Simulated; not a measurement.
A set of 12 reactions (substitution), with CCSD(T)/CBS values in kJ/mol:

| reaction | ΔE |
| --- | --- |
| `CCOC=O` + `[SiH3][AsH2]` → `C[AsH][SiH3]` + `COC=O` | 2.8 |
| `C=CC(C)=N` + H–F → `C=CC(=N)F` + CH₄ | -1.4 |
| `C[NH][Al]([Cl])[Cl]` + `CCS` → `CCSC` + `[NH2][Al]([Cl])[Cl]` | -38.7 |
| `CC(O)O[SiH3]` + H₂Se → `CC(O)[SeH]` + `O[SiH3]` | 0.4 |
| `CCC(C)(C)CC` + H₂S → `CCC(C)(C)S` + `CC` | 3.0 |
| `O=C(O)[TeH]` + H₂S → `O=C(S)[TeH]` + H₂O | 18.7 |
| `FC/C=C/Br` + H–F → `F/C=C\CF` + HBr | 28.0 |
| `CC(C)(C)S` + `C#C[SeH]` → `C#C[Se]C` + `CC(C)S` | 2.9 |
| `CNC(C)C` + `[OH][Ga]([Br])[O][SiH3]` → `CC(C)[O][Ga]([Br])[O][SiH3]` + CH₃NH₂ | 13.5 |
| `CN(C)C#CO` + H₂Se → `OC#C[SeH]` + `CNC` | -12.2 |
| `O[SiH](O)/C=C\[SiH2]Cl` + NH₃ → `N/C=C/[SiH2]Cl` + `O[SiH2]O` | 35.4 |
| `CBCBO` + `[OH][Ti]([SH])([Cl])[Cl]` → `C[O][Ti]([SH])([Cl])[Cl]` + `BCBO` | 81.2 |

Computed with an electronic-structure code on PBE0-D4/def2-TZVP structures; ΔE is electronic, products minus reactants. CCSD(T)/CBS is the MP2 limit (def2-TZVPP, def2-QZVPP) plus CCSD(T) − MP2 in def2-TZVPP, frozen cores. This one scheme is used for every species. Double bonds are as drawn, so ΔE can hold a change between cis and trans. Functionals use def2-TZVPP. B3LYP here is the variant with VWN-RPA as its local correlation; programs differ in this. Elements past krypton have def2 core potentials. For As, Br, Ga, Se, Te, Ti outer-core shells are correlated without core-valence functions, which leaves a few kJ/mol of doubt a bond. Scalar relativity is left out up to krypton. Each species was taken in one conformer, which may not be the lowest.

Give the mean, mean absolute and largest difference (level minus CCSD(T)/CBS, kJ/mol) for: PBE-D4, r2SCAN-D4, PBE0-D4, B3LYP-D4, ωB97M-V, PBE, B3LYP, HF/def2-TZVPP, SCS-MP2/def2-TZVPP, CCSD(T)/def2-TZVPP, HF/def2-QZVPP, MP2/def2-QZVPP, HF/CBS(def2), MP2/CBS(def2). (Best estimate.)

The program gave:
```json
{"level": "PBE-D4", "mean": "-4.3", "mean absolute": "6.2", "largest": "-20.4"}
{"level": "r2SCAN-D4", "mean": "-3.7", "mean absolute": "7.5", "largest": "-26.7"}
{"level": "PBE0-D4", "mean": "-1.8", "mean absolute": "5.9", "largest": "-14.4"}
{"level": "B3LYP-D4", "mean": "-3.7", "mean absolute": "7.6", "largest": "-20.4"}
{"level": "ωB97M-V", "mean": "-0.2", "mean absolute": "6.0", "largest": "-16.5"}
{"level": "PBE", "mean": "-6.0", "mean absolute": "8.3", "largest": "-25.3"}
{"level": "B3LYP", "mean": "-6.1", "mean absolute": "10.9", "largest": "-28.1"}
{"level": "HF/def2-TZVPP", "mean": "-3.4", "mean absolute": "14.7", "largest": "34.7"}
{"level": "SCS-MP2/def2-TZVPP", "mean": "-1.8", "mean absolute": "3.6", "largest": "-8.5"}
{"level": "CCSD(T)/def2-TZVPP", "mean": "0.2", "mean absolute": "3.3", "largest": "9.1"}
{"level": "HF/def2-QZVPP", "mean": "-3.5", "mean absolute": "14.6", "largest": "33.2"}
{"level": "MP2/def2-QZVPP", "mean": "-0.6", "mean absolute": "4.0", "largest": "11.5"}
{"level": "HF/CBS(def2)", "mean": "-3.5", "mean absolute": "14.6", "largest": "33.0"}
{"level": "MP2/CBS(def2)", "mean": "-0.7", "mean absolute": "5.0", "largest": "13.2"}
```

The largest T1 diagnostic in the set is 0.026, for `[OH][Ti]([SH])([Cl])[Cl]` (customary mark 0.02).

CCSD(T)/CBS is a level of theory with its own doubt, and the functionals carry their triple-zeta basis error, so these figures describe this set and don't rank the functionals.

Wall times of runs on species here (2 to 23 atoms): PBE-D4/def2-TZVPP single point (45 runs), 0.2 to 13 s each on 2 to 4 threads, plus one NVIDIA H100 GPU for 5 of the runs; B3LYP-D4/def2-TZVPP single point (45 runs), 0.25 to 11 s each on 2 to 4 threads, plus one NVIDIA H100 GPU for 5 of the runs; B97M-V/def2-TZVPP single point (36 runs), 0.45 to 16 s each on 2 to 4 threads, plus one NVIDIA H100 GPU for 3 of the runs; CCSD(T)/def2-QZVPP single point (8 runs), 0.75 s to 4.8 min each on 2 threads; PBE0-D4/def2-TZVP relaxation (45 runs), 0.6 s to 1.7 min each on 2 to 4 threads, plus one NVIDIA H100 GPU for 6 of the runs; PBE0-D4/def2-TZVP vibrational analysis (33 runs), 0.8 s to 5.1 min each on 2 to 4 threads, plus one NVIDIA H100 GPU for one of the runs. They ran on various AMD EPYC, Arm Neoverse and Intel Xeon processors (where recorded). Some hosts and some GPUs were shared, so the times are rough. The program was a development build.
